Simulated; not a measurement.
Dispersion coefficients C6 (hartree bohr^6) between ground-configuration atoms and ions, from the Casimir-Polder integral (3/pi) of alpha_A(iw) alpha_B(iw). Method: scalar-relativistic Kohn-Sham, LDA (Slater exchange, VWN5 correlation), spin-polarised, spherical densities, finite nucleus; open shells are filled with parallel spins first (spin-orbit coupling, left out, can overturn this in heavy ions); Fermi nuclear charge, rms radius of each element as measured or else 0.836 A^(1/3) + 0.57 fm; computed with a radial shooting solver on a logarithmic mesh with Libxc functionals. Response by self-consistent Sternheimer equations with the Hartree and adiabatic LDA kernel, the relativistic mass of each level held fixed and spin-orbit coupling left out. For heavy and open-shell atoms this level of theory can miss by tens of per cent.

\begin{tabular}{lrrrrr}
C6 & Rn2+ & N+ & Li+ & Gd+ & In \\ \hline
Rn2+ & 132.3 &  &  &  &  \\
N+ & 33.30 & 8.399 &  &  &  \\
Li+ & 3.034 & 0.7559 & 0.09109 &  &  \\
Gd+ & 242.5 & 61.05 & 4.609 & 581.2 &  \\
In & 269.1 & 67.78 & 4.997 & 652.0 & 732.3 \\
\end{tabular}

Static polarisabilities (bohr^3): Rn2+ ([Hg] 6p4) 15.41, N+ ([He] 2s2 2p2) 3.883, Li+ ([He]) 0.2149, Gd+ ([Xe] 4f7 5d1 6s1) 63.85, In ([Kr] 4d10 5s2 5p1) 73.13. The combination rule 2 Ca Cb / ((alpha_b/alpha_a) Ca + (alpha_a/alpha_b) Cb) gives 652.3 for Gd+-In, against 652.0 from the integral.

Cost: 5 timed runs behind this took 0.12 to 5.9 s of wall time each (median 1.6 s), on one thread (processor not recorded).
